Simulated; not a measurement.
Es46+, configuration [Kr] 4d9 4f7 5p1 (not the ground configuration).

Method: non-relativistic Kohn-Sham, PBE, spin-polarised, spherical densities, point nucleus; open shells are filled with parallel spins first (spin-orbit coupling, left out, can overturn this in heavy ions); relativity is left out, which matters for an element this heavy; computed with a radial shooting solver on a logarithmic mesh with Libxc functionals.

Energy parts (eV):
part                       energy
total                  -794985.49
kinetic                 794897.48
electron-nucleus      -1774891.44
Hartree                 196136.86
exchange-correlation    -11128.39

Orbitals (lengths in bohr, moments of r in powers of bohr; r(max) is where P^2 peaks; r(90%) holds 90 % of the orbital's charge):
orbital	occ.	eigenvalue (eV)	<1/r>	<r^2>	r(max)	r(90%)
1s up	1	-118982.7	98.44	0.0003113	0.01014	0.0271
1s down	1	-118982.2	98.44	0.0003113	0.01014	0.0271
2s up	1	-22582.02	23.42	0.004750	0.05474	0.0975
2s down	1	-22579.01	23.43	0.004749	0.05474	0.0974
2p up	3	-21965.16	23.47	0.003481	0.04232	0.0864
2p down	3	-21962.84	23.47	0.003480	0.04232	0.0864
3s up	1	-7256.656	9.346	0.02795	0.1469	0.228
3s down	1	-7238.704	9.360	0.02789	0.1467	0.227
3p up	3	-6954.394	9.312	0.02538	0.1374	0.220
3p down	3	-6938.072	9.326	0.02532	0.1372	0.220
3d up	5	-6392.580	9.259	0.01904	0.1067	0.197
3d down	5	-6380.375	9.271	0.01898	0.1066	0.196
4s up	1	-3149.688	4.533	0.1120	0.3089	0.446
4s down	1	-3132.257	4.518	0.1124	0.3092	0.447
4p up	3	-3006.998	4.476	0.1100	0.3039	0.445
4p down	3	-2989.203	4.461	0.1105	0.3042	0.446
4d up	5	-2745.099	4.368	0.1035	0.2881	0.439
4d down	4	-2726.079	4.352	0.1041	0.2885	0.440
4f up	7	-2397.024	4.197	0.08577	0.2350	0.410
4f down	0	-2374.843	4.188	0.08635	0.2354	0.412
5s up	0	-1747.477	2.568	0.3389	0.5625	0.763
5s down	0	-1737.222	2.562	0.3399	0.5638	0.763
5p up	1	-1678.795	2.527	0.3438	0.5653	0.771
5p down	0	-1668.474	2.521	0.3449	0.5667	0.772
5d up	0	-1555.374	2.447	0.3497	0.5669	0.784
5d down	0	-1544.860	2.442	0.3510	0.5686	0.785
5f up	0	-1400.190	2.325	0.3464	0.5555	0.791
5f down	0	-1389.566	2.323	0.3478	0.5577	0.792
6p up	0	-1082.182	1.650	0.8237	0.9136	1.18

The highest occupied level is 5p up at -1678.8 eV. The configuration is held as typed, so some empty levels lie below it. The density falls to 0.001 e/bohr^3 at r = 1.13 bohr. The electron density at the nucleus is 7.016e+05 e/bohr^3. Virial ratio -V/T = 2.00011. Summed over all electrons, <r^2> = 3.193 bohr^2, which gives a Langevin (diamagnetic) susceptibility term of -2.53 x 10^-6 cm^3/mol. The spin density at the nucleus is -15.97 e/bohr^3 (1s -1.81, 2s -7.15, 3s -26.48, 4s 19.48).

The run behind this took 0.14 s on one thread (processor not recorded).
